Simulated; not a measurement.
Values are calculated unless marked as measured or tabulated.
The thorium ion Th3+, 87 electrons, occupied as [Rn] 5f0.5 6d0.5 (fractional occupations, a model configuration).

Level of theory: Dirac Kohn-Sham, LDA (Slater exchange, Perdew-Wang correlation), spin-unpolarised, spherical densities, point nucleus; open shells fill j = l - 1/2 first (a radial shooting solver on a logarithmic mesh with Libxc functionals).

Energy parts (Ry):
part                        energy
total                  -53043.3727
kinetic                 64320.9714
electron-nucleus      -136199.9858
Hartree                 19726.5117
exchange-correlation     -890.8700

Orbitals (lengths in bohr, moments of r in powers of bohr; r(max) is where P^2 peaks):
orbital  occ.  eigenvalue (Ry)   <1/r>    r(max)       <r^4>  small-component weight
1s1/2       2        -8066.874   118.2  0.008442   2.199e-07                1.21e-01
2s1/2       2        -1495.505   29.73   0.05019  0.00003020                2.84e-02
2p1/2       2        -1441.184   29.63   0.03602  0.00001740                2.85e-02
2p3/2       4        -1188.984   22.21   0.04470  0.00003173                2.43e-02
3s1/2       2        -375.7957   10.83    0.1415    0.001077                9.71e-03
3p1/2       2        -351.1308   10.73    0.1312   0.0009176                9.67e-03
3p3/2       4        -293.3737   8.771    0.1485    0.001423                8.43e-03
3d3/2       4        -253.9708   8.677    0.1144   0.0009063                8.33e-03
3d5/2       6        -242.1164   8.273    0.1190    0.001029                8.01e-03
4s1/2       2        -95.49677   4.638    0.3155     0.02220                3.49e-03
4p1/2       2        -84.47682   4.526    0.3117     0.02275                3.39e-03
4p3/2       4        -69.57194   3.848    0.3457     0.03410                2.91e-03
4d3/2       4        -51.91784   3.667    0.3338     0.03636                2.71e-03
4d5/2       6        -49.16207   3.525    0.3437     0.04072                2.59e-03
4f5/2       6        -25.97979   3.248    0.2938     0.04574                2.25e-03
4f7/2       8        -25.27717   3.195    0.2982     0.04836                2.20e-03
5s1/2       2        -22.19989   2.041    0.6603      0.4169                1.10e-03
5p1/2       2        -17.99849   1.928    0.6813      0.5092                1.00e-03
5p3/2       4        -14.56311   1.678    0.7539      0.7724                8.43e-04
5d3/2       4         -8.43208   1.452    0.8222       1.376                6.56e-04
5d5/2       6         -7.92892   1.399    0.8466       1.560                6.21e-04
5f5/2     0.5         -1.80917  0.8650     1.146       15.66                2.56e-04
5f7/2       0         -1.75997  0.8456     1.168       17.12                2.46e-04
6s1/2       2         -4.89322  0.8652     1.415       9.821                2.69e-04
6p1/2       2         -3.67940  0.7691     1.546       15.50                2.17e-04
6p3/2       4         -3.08941  0.6728     1.732       24.41                1.74e-04
6d3/2     0.5         -1.67013  0.4920     2.253       83.88                9.53e-05
6d5/2       0         -1.61398  0.4763     2.327       93.99                9.01e-05

The highest occupied level is 6d3/2 at -22.723 eV. The configuration is held as typed, so some empty levels lie below it. Summed over all electrons, <r^2> = 53.90 bohr^2, which gives a Langevin (diamagnetic) susceptibility term of -42.7 x 10^-6 cm^3/mol.

Timing: the run behind this needed 0.3 s of wall time on one thread (processor not recorded).
